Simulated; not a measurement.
Consider the redistribution: `[CH3][GeH]([CH3])[CH3]` + `[OH][Al]([OH])[O][SiH3]` → `[CH3][GeH]([CH3])[SiH3]` + `C[O][Al]([OH])[OH]`.

Program: an electronic-structure code. Geometries: PBE0-D4/def2-TZVP. ΔE: electronic, gas phase. CCSD(T)/CBS adds triple-zeta CCSD(T) − MP2 to the extrapolated MP2 energy (def2 sets, frozen cores). This one scheme is used for every species. Functionals use def2-TZVPP. For Ge outer-core shells are correlated without core-valence functions, which leaves a few kJ/mol of doubt a bond. Scalar relativity is left out up to krypton. Each species was taken in one conformer, which may not be the lowest.

CCSD(T)/CBS gives +1.94 eV.

(1) Another level gave +1.74 eV. Which?
A. ωB97X-V/def2-TZVPP
B. PBE0/def2-TZVPP
C. SCS-MP2/def2-TZVPP
D. CCSD(T)/def2-TZVPP

Largest T1 diagnostic among the species: 0.012.

Results:

(1) B. PBE0 1.74, SCS-MP2/def2-TZVPP 2.04, CCSD(T)/def2-TZVPP 1.94, ωB97X-V 1.85 eV.

From PBE to PBE0 (25 % exact exchange), in def2-TZVPP and without D4, ΔE moves by +0.11 eV.

CCSD(T)/CBS has its own doubt, a few kJ/mol and more with outer-core shells, so smaller differences from it don't rank the levels.

Wall-clock times of runs on species here: PBE0-D4/def2-TZVP vibrational analysis (2 runs), 1.9 to 2.5 min each. They ran on 4 threads of Arm Neoverse V1 or Intel Xeon Platinum 8488C. Shared hosts; development build.
